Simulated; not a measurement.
Coupled-cluster run, C2H8GaNSi, SMILES `C=N[SiH](C)[GaH2]`.

```yaml
crystal:
  periodic: [false, false, false]
  atoms:
    - {symbol: C, position_ang: [-0.335572, 1.519253, 1.767587]}
    - {symbol: N, position_ang: [-1.001636, 0.650298, 1.151303]}
    - {symbol: Si, position_ang: [-0.564198, -0.063892, -0.391612]}
    - {symbol: C, position_ang: [-0.591864, -1.922939, -0.165760]}
    - {symbol: Ga, position_ang: [1.533256, 0.691519, -1.361676]}
    - {symbol: H, position_ang: [0.614023, 1.947100, 1.406488]}
    - {symbol: H, position_ang: [-0.688289, 1.904624, 2.731994]}
    - {symbol: H, position_ang: [-1.662982, 0.319636, -1.328073]}
    - {symbol: H, position_ang: [-1.559270, -2.233279, 0.235867]}
    - {symbol: H, position_ang: [-0.432764, -2.429538, -1.120710]}
    - {symbol: H, position_ang: [0.185583, -2.249856, 0.528304]}
    - {symbol: H, position_ang: [2.043531, 0.059171, -2.714537]}
    - {symbol: H, position_ang: [2.460180, 1.807892, -0.739175]}
basis:
  gaussian: {orbitals: def2-SVP}
correlation: {method: ccsd_t}
```

```sh
$ dft run in.yaml --threads 4 --pin off --events-out ev --progress --plain --max-ram 10444MiB
```

Output of the program, abridged:

```
Functional definition: HF
1340 factors; integrals over basis functions are off by at most 1.1e-3 eV
mean field evaluation 1: about -63850.0077 eV, gradient 3.4e1 eV
mean field evaluation 2: about -63850.0106 eV, gradient 3.4e1 eV
mean field evaluation 4: about -63853.2439 eV, gradient 4.6e0 eV
mean field evaluation 8: about -63853.3170 eV, gradient 7.5e-4 eV
mean field -63853.31699496 eV, -2346.5661182319 hartree, gradient 2.1e-6 eV, S^2 0.000000; 0 other end points of the search recorded, 0 dependent functions left out
17 core orbitals not correlated: weight in the atoms' cores, before any rotation towards them, 1.000 or more for the frozen orbitals, at most 0.000 for the correlated occupied ones
reference -63853.31699496 eV, -2346.5661182319 hartree; 19, 19 occupied and 96, 96 virtual orbitals, 1340 factors
second order -20.38199204 eV of doubles, -0.00000000 eV of singles
cycle   1  -20.85421923 eV  change   -4.7e-1 eV  update   1.2e-1
cycle   2  -21.59585465 eV  change   -7.4e-1 eV  update   3.8e-2
cycle   3  -21.73534265 eV  change   -1.4e-1 eV  update   1.8e-2
cycle   4  -21.73069912 eV  change    4.6e-3 eV  update   4.8e-3
cycle   5  -21.73176312 eV  change   -1.1e-3 eV  update   1.9e-3
cycle   6  -21.73168857 eV  change    7.5e-5 eV  update   5.4e-4
cycle   7  -21.73148151 eV  change    2.1e-4 eV  update   2.3e-4
cycle   8  -21.73146107 eV  change    2.0e-5 eV  update   9.0e-5
cycle   9  -21.73147137 eV  change   -1.0e-5 eV  update   4.1e-5
perturbative correction -0.73215203 eV, -0.0269060907 hartree
Total energy: -63875.78061835 eV, -2347.3916411653 hartree
```

Hardware: 4 threads of an Intel Xeon Platinum 8488C on a shared host. Wall time 9 s, peak host memory 0.86 GiB.

The correlation energy is -22.464 eV, 3.3 % of it from (T); the T1 diagnostic reads 0.0126.
